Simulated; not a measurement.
Species: Te13+. Configuration: [Ar] 3d10 4s2 4p5 4d4 (not the ground configuration). All-electron calculation, scalar-relativistic Kohn-Sham, BLYP, spin-polarised, spherical densities, finite nucleus; open shells are filled with parallel spins first (spin-orbit coupling, left out, can overturn this in heavy ions); Fermi nuclear charge, rms radius 4.7423 fm. Program: a radial shooting solver on a logarithmic mesh with Libxc functionals.

Normalised radial functions P(r) = r R(r), r in bohr:

```
   r/bohr * 3d up, o 3d down (the largest magnitude, 1.86, reaches the edge; | marks zero, & curves that meet)
 0.001406 &
 0.001816 &
 0.002327 &
 0.002982 &
 0.003852 &
 0.004936 &
 0.006377 &
 0.008171 &
  0.01056 &
  0.01353 &
  0.01733 |&
  0.02239 |&
  0.02869 | &
  0.03706 |   &
   0.0475 |      &
  0.06135 |          &
  0.07862 |                 &
   0.1007 |                          &
   0.1301 |                                     &
   0.1668 |                                                &
   0.2154 |                                                      &
   0.2761 |                                                     &
   0.3566 |                                            &
    0.457 |                             &
   0.5856 |               &
   0.7564 |     &
   0.9694 | &
    1.252 &
    1.605 &
    2.073 &
    2.656 &
```

3d up: eigenvalue -841.49 eV, 0 radial nodes, <r> = 0.295 bohr, 90 % of the charge inside 0.463 bohr. 3d down: eigenvalue -839.50 eV, 0 radial nodes, <r> = 0.295 bohr, 90 % of the charge inside 0.462 bohr.

The run behind this took 0.25 s on one thread (processor not recorded).
